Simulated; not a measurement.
Species: Te V. Configuration: [Kr] 4d10 5s2.

Calculated with a radial shooting solver on a logarithmic mesh with Libxc functionals: scalar-relativistic Kohn-Sham, PBE, spin-unpolarised, spherical densities, point nucleus.

Energy parts (eV):
part                       energy
total                 -184796.228
kinetic                193631.318
electron-nucleus      -444950.793
Hartree                 71265.557
exchange-correlation    -4742.309

Orbitals (lengths in bohr, moments of r in powers of bohr; r(max) is where P^2 peaks):
orbital  occ.  eigenvalue (eV)     <r^2>   r(max)
1s          2        -31673.65  0.001048  0.01794
2s          2        -4894.252   0.01694   0.1013
2p          6        -4397.951   0.01340  0.08123
3s          2        -1008.942    0.1186   0.2926
3p          6        -847.6199    0.1189   0.2862
3d         10        -603.7623    0.1043   0.2379
4s          2        -207.6635    0.6594   0.7008
4p          6        -157.6259    0.7653   0.7377
4d         10         -84.5797     1.077   0.8093
5s          2         -53.2389     3.901    1.699

The highest occupied level is 5s at -53.239 eV. For comparison, the ionisation energy in NIST's Atomic Spectra Database is 59 eV (measured). In exact Kohn-Sham theory the highest level is minus the ionisation energy, but local and semilocal functionals leave it too shallow, through self-interaction and a potential that decays too fast; potentials with the right tail come closer. Summed over all electrons, <r^2> = 26.59 bohr^2, which gives a Langevin (diamagnetic) susceptibility term of -21.1 x 10^-6 cm^3/mol. The density falls to 0.001 e/bohr^3 at r = 3.24 bohr.

Run time: the run behind this needed 0.16 s of wall time on one thread (processor not recorded).
